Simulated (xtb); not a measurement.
xtb input (GFN2-xTB):

```bash
xtb mol.xyz --gfn 2 --sp --chrg 1 --uhf 0
```
mol.xyz:
```
5

O     -1.70661122     0.00559744    -0.04848578
C     -0.62544763    -0.50963170     0.24798148
C      0.73169644     0.18445807    -0.07625975
O      1.85185944     0.12879404    -0.01743342
H     -1.79947861     0.87590996    -0.50297673
```

Output:

```
           -------------------------------------------------
          |                Calculation Setup                |
           -------------------------------------------------

           -------------------------------------------------
          |                 G F N 2 - x T B                 |
           -------------------------------------------------

        Reference                      10.1021/acs.jctc.8b01176
      * Hamiltonian:
        H0-scaling (s, p, d)           1.850000    2.230000    2.230000
        zeta-weighting                 0.500000
      * Dispersion:
        s8                             2.700000
        a1                             0.520000
        a2                             5.000000
        s9                             5.000000
      * Repulsion:
        kExp                           1.500000    1.000000
        rExp                           1.000000
      * Coulomb:
        alpha                          2.000000
        third order                    shell-resolved
        anisotropic                    true
        a3                             3.000000
        a5                             4.000000
        cn-shift                       1.200000
        cn-exp                         4.000000
        max-rad                        5.000000

          ...................................................
          :                      SETUP                      :
          :.................................................:
          :  # basis functions                  17          :
          :  # atomic orbitals                  17          :
          :  # shells                            9          :
          :  # electrons                        20          :
          :  max. iterations                   250          :
          :  Hamiltonian                  GFN2-xTB          :
          :  restarted?                      false          :
          :  GBSA solvation                  false          :
          :  PC potential                    false          :
          :  electronic temp.          300.0000000     K    :
          :  accuracy                    1.0000000          :
          :  -> integral cutoff          0.2500000E+02      :
          :  -> integral neglect         0.1000000E-07      :
          :  -> SCF convergence          0.1000000E-05 Eh   :
          :  -> wf. convergence          0.1000000E-03 e    :
          :  Broyden damping             0.4000000          :
          :  net charge                          1          :
          :  unpaired electrons                  0          :
          ...................................................

 iter      E             dE          RMSdq      gap      omega  full diag
   1    -12.3463989 -0.123464E+02  0.805E+00    2.38       0.0  T
   2    -12.3651792 -0.187803E-01  0.599E+00    1.88       1.0  T
   3    -12.3883288 -0.231496E-01  0.342E+00    2.23       1.0  T
   4    -12.4004815 -0.121527E-01  0.857E-01    2.10       1.0  T
   5    -12.4035895 -0.310797E-02  0.208E-01    2.12       1.0  T
   6    -12.4036741 -0.846077E-04  0.885E-02    2.11       1.0  T
   7    -12.4036742 -0.292405E-07  0.238E-02    2.11       1.9  T
   8    -12.4036760 -0.181600E-05  0.750E-03    2.11       6.0  T
   9    -12.4036760 -0.682728E-07  0.183E-03    2.11      24.4  T
  10    -12.4036760 -0.110122E-07  0.729E-04    2.11      61.3  T
  11    -12.4036761 -0.227133E-08  0.890E-05    2.11     502.3  T

   *** convergence criteria satisfied after 11 iterations ***

         #    Occupation            Energy/Eh            Energy/eV
      -------------------------------------------------------------
         1        2.0000           -1.0656987             -28.9991
       ...           ...                  ...                  ...
         4        2.0000           -0.9420334             -25.6340
         5        2.0000           -0.8967956             -24.4030
         6        2.0000           -0.8966469             -24.3990
         7        2.0000           -0.8802711             -23.9534
         8        2.0000           -0.8566488             -23.3106
         9        2.0000           -0.8096661             -22.0321
        10        2.0000           -0.7064300             -19.2229 (HOMO)
        11                         -0.6288640             -17.1123 (LUMO)
        12                         -0.5742448             -15.6260
        13                         -0.5069026             -13.7935
        14                         -0.2652659              -7.2183
        15                         -0.1852626              -5.0413
       ...                                ...                  ...
        17                          0.6549947              17.8233
      -------------------------------------------------------------
                  HL-Gap            0.0775660 Eh            2.1107 eV
             Fermi-level           -0.6676470 Eh          -18.1676 eV

 SCC (total)                   0 d,  0 h,  0 min,  0.003 sec
 SCC setup                      ...        0 min,  0.000 sec (  4.189%)
 Dispersion                     ...        0 min,  0.000 sec (  1.579%)
 classical contributions        ...        0 min,  0.000 sec (  1.202%)
 integral evaluation            ...        0 min,  0.000 sec ( 10.035%)
 iterations                     ...        0 min,  0.002 sec ( 57.347%)
 molecular gradient             ...        0 min,  0.001 sec ( 18.243%)
 printout                       ...        0 min,  0.000 sec (  6.910%)

         :::::::::::::::::::::::::::::::::::::::::::::::::::::
         ::                     SUMMARY                     ::
         :::::::::::::::::::::::::::::::::::::::::::::::::::::
         :: total energy             -12.277781527930 Eh    ::
         :: gradient norm              0.102054673531 Eh/a0 ::
         :: HOMO-LUMO gap              2.110677318320 eV    ::
         ::.................................................::
         :: SCC energy               -12.403676079464 Eh    ::
         :: -> isotropic ES            0.152785415568 Eh    ::
         :: -> anisotropic ES         -0.007763626475 Eh    ::
         :: -> anisotropic XC          0.002851438152 Eh    ::
         :: -> dispersion             -0.001368930949 Eh    ::
         :: repulsion energy           0.125894551534 Eh    ::
         :: add. restraining           0.000000000000 Eh    ::
         :: total charge               1.000000000000 e     ::
         :::::::::::::::::::::::::::::::::::::::::::::::::::::

           -------------------------------------------------
          |                Property Printout                |
           -------------------------------------------------

    * Orbital Energies and Occupations

         #    Occupation            Energy/Eh            Energy/eV
      -------------------------------------------------------------
         1        2.0000           -1.0656987             -28.9991
         2        2.0000           -1.0446571             -28.4266
         3        2.0000           -0.9582679             -26.0758
         4        2.0000           -0.9420334             -25.6340
         5        2.0000           -0.8967956             -24.4030
         6        2.0000           -0.8966469             -24.3990
         7        2.0000           -0.8802711             -23.9534
         8        2.0000           -0.8566488             -23.3106
         9        2.0000           -0.8096661             -22.0321
        10        2.0000           -0.7064300             -19.2229 (HOMO)
        11                         -0.6288640             -17.1123 (LUMO)
        12                         -0.5742448             -15.6260
        13                         -0.5069026             -13.7935
Note: The following floating-point exceptions are signalling: IEEE_DENORMAL
normal termination of xtb
        14                         -0.2652659              -7.2183
        15                         -0.1852626              -5.0413
        16                          0.2308437               6.2816
        17                          0.6549947              17.8233
      -------------------------------------------------------------
                  HL-Gap            0.0775660 Eh            2.1107 eV
             Fermi-level           -0.6676470 Eh          -18.1676 eV

     #   Z          covCN         q      C6AA      α(0)
     1   8 O        1.658    -0.010    14.626     5.163
     2   6 C        1.827     0.164    27.206     8.427
     3   6 C        1.827     0.285    24.686     8.027
     4   8 O        0.856     0.147    13.291     4.888
     5   1 H        0.802     0.415     0.459     1.064

 Mol. C6AA /au·bohr⁶  :        333.351153
 Mol. C8AA /au·bohr⁸  :       8159.811448
 Mol. α(0) /au        :         27.569114

Wiberg/Mayer (AO) data.
largest (>0.10) Wiberg bond orders for each atom

 ---------------------------------------------------------------------------
     #   Z sym  total        # sym  WBO       # sym  WBO       # sym  WBO
 ---------------------------------------------------------------------------
     1   8 O    2.705 --     2 C    1.830     5 H    0.776
     2   6 C    3.196 --     1 O    1.830     3 C    1.159     4 O    0.185
     3   6 C    3.737 --     4 O    2.504     2 C    1.159
     4   8 O    2.745 --     3 C    2.504     2 C    0.185
     5   1 H    0.828 --     1 O    0.776
 ---------------------------------------------------------------------------

Topologies differ in total number of bonds
Writing topology from bond orders to xtbtopo.mol

molecular dipole:
                 x           y           z       tot (Debye)
 q only:       -0.665       0.663      -0.362
   full:       -0.688       1.069      -0.573       3.545
molecular quadrupole (traceless):
                xx          xy          yy          xz          yz          zz
 q only:        6.384      -2.827      -2.506       1.759      -1.113      -3.878
  q+dip:        6.351      -3.782      -2.541       2.252      -1.084      -3.811
   full:        4.452      -3.825      -2.171       2.172      -0.260      -2.281

           -------------------------------------------------
          | TOTAL ENERGY              -12.277781527930 Eh   |
          | GRADIENT NORM               0.102054673531 Eh/α |
          | HOMO-LUMO GAP               2.110677318320 eV   |
           -------------------------------------------------

------------------------------------------------------------------------
------------------------------------------------------------------------
 total:
 SCF:
```
